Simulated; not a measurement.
Reactions of FH$_{3}$O$_{2}$Si (`O[SiH](O)F`).

Isolated molecules relaxed with PBE0-D4/def2-TZVP; ΔE leaves out vibrations. CCSD(T)/CBS is the MP2 limit (def2-TZVPP, def2-QZVPP) plus CCSD(T) − MP2 in def2-TZVPP, frozen cores. This one scheme is used for every species. Double bonds are as drawn, so ΔE can hold a change between cis and trans. DFT in def2-TZVPP. Each species was taken in one conformer, which may not be the lowest.

| reaction | CCSD(T)/CBS(def2) (kJ/mol) |
| --- | --- |
| `O[SiH](O)F` + `CBOC=O` → `CBO[SiH](O)F` + `O=CO` | ? |
| `O[SiH](O)F` + `F[Si](F)(F)O[Si](Cl)(Cl)Cl` → `O[SiH](O)O[Si](F)(F)F` + `F[Si](Cl)(Cl)Cl` | 3 |
| `O[SiH](O)F` + `C=CCOCF` → `O[Si](O)(F)CF` + `C=CCO` | -20 |
| `O[SiH](O)F` + `N[SiH2][SiH](O)F` → `N[Si](O)(O)F` + `O[SiH](F)[SiH3]` | -36 |
| `O[SiH](O)F` + `CBO` → `CBO[SiH](O)F` + H₂O | ? |
| `O[SiH](O)F` + `[SiH3]/C=C\CCl` → `O[SiH](O)/C=C/[SiH3]` + `FCCl` | 217 |
| `O[SiH](O)F` + `CCl` → `O[SiH](O)CCl` + H–F | 162 |
| `O[SiH](O)F` + `CO[Si@@H](O)[Si@@H](O)Cl` → `O[Si@H](Cl)[Si@@H](O)F` + `CO[SiH](O)O` | 1 |

Problem. Fill in the missing values. (Best estimate.)

Solution. Computed: `O[SiH](O)F` + `CBOC=O` → `CBO[SiH](O)F` + `O=CO`: -26.1 kJ/mol; `O[SiH](O)F` + `CBO` → `CBO[SiH](O)F` + H₂O: +4.4 kJ/mol.

Largest T1 diagnostic: 0.016, for `O=CO`.

Wall times of runs on species here: PBE0-D4/def2-TZVP vibrational analysis (17 runs), 0.8 s to 5 min each. They ran on 2 to 4 threads of various AMD EPYC, Arm Neoverse and Intel Xeon processors (where recorded), plus one NVIDIA H100 GPU for 2 of the runs. Some shared hosts and GPUs; development build.
